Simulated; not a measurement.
Harmonic frequencies (cm⁻¹) at PBE0-D4/def2-TZVP from the program: 9, 184, 201, 280, 342, 376, 411, 420, 437, 489, 587, 614, 626, 675, 740, 795, 914, 937, 1912, 1924, 2201, 2214, 2225, 2243.

Each molecule was computed in one conformer, which needn't be the lowest.

(1) Which molecule is it?
A. `O=CCS`
B. `[AlH2][SiH2][SiH2]Cl`
C. `[Se]=C1CC1`
D. `[AlH2][SiH]([SiH3])Cl`

## Answers

(1) B.

Wall-clock times of runs on species here: PBE0-D4/def2-TZVP vibrational analysis (4 runs), 55 s to 4.3 min each. They ran on 2 threads of various Arm Neoverse and Intel Xeon processors. Shared hosts; development build.
